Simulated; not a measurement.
Q: Spin polarisation of the 3p4 shell in neutral sulfur. Start: [Ne] 3s2 3p(up 2, down 2); electrons of 3p are moved from spin down to spin up, other shells keep equal spins. Method: non-relativistic Kohn-Sham, PBE, spin-polarised, spherical densities, point nucleus; computed with a radial shooting solver on a logarithmic mesh with Libxc functionals. Estimate the energy gained and the exchange splitting at a moment of 2 Bohr magnetons.

A: At moment 2 the spin-polarisation energy is -0.849 eV and the 3p exchange splitting 1.711 eV, that is 0.856 eV per Bohr magneton; E = -I m^2/4 would give I = 0.849 eV.

Timing: two timed runs behind this took 0.08 s of wall time each, on one thread (processor not recorded).
